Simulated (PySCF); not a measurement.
Al(H)2(F)(HNMe2) (C2H9AlFN), SMILES CNC.[F][AlH2] (of its parts, which are bonded in the computed structure), neutral, multiplicity 1.

Geometry optimised at B3LYP-D3(BJ)/def2-SVP. The structure was generated by enumeration; whether it is a known compound was not checked.

Level of theory: C-PCM-PBE0/def2-SVP (PySCF).

The values are the electrostatic part of the solvation free energy, E(continuum) − E(gas) at the gas-phase geometry, in a cavity of scaled van der Waals radii (PySCF's table); cavitation and dispersion terms are not included. A continuum can't describe solvent molecules that bind to the metal. In vacuum the orbital gap is 8.17 eV. The dipole moment in vacuum is 5.74 D.

```csv
solvent,ε,ΔG(elec) (kcal/mol),dipole (D),gap (eV)
water,78.36,-11.4,6.80,8.88
acetone,20.49,-11.0,6.75,8.86
benzene,2.27,-6.1,6.29,8.66
```
